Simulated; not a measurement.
The actinium ion Ac86+, configuration [He] 2s1. Method: scalar-relativistic Kohn-Sham, LDA (Slater exchange, VWN5 correlation), spin-polarised, spherical densities, finite nucleus; open shells are filled with parallel spins first (spin-orbit coupling, left out, can overturn this in heavy ions); Fermi nuclear charge, rms radius 5.6697 fm; computed with a radial shooting solver on a logarithmic mesh with Libxc functionals.

Unscreened Slater integrals over Kohn-Sham orbitals (hartree). They are taken over the spin-up orbitals.

integral,value
"F0(2s,2s)",15.649
"F0(2s,1s)",22.340
"G0(2s,1s)",2.4587
"F0(1s,1s)",67.088

Cost: the calculation behind this took 0.03 s on one thread (processor not recorded).
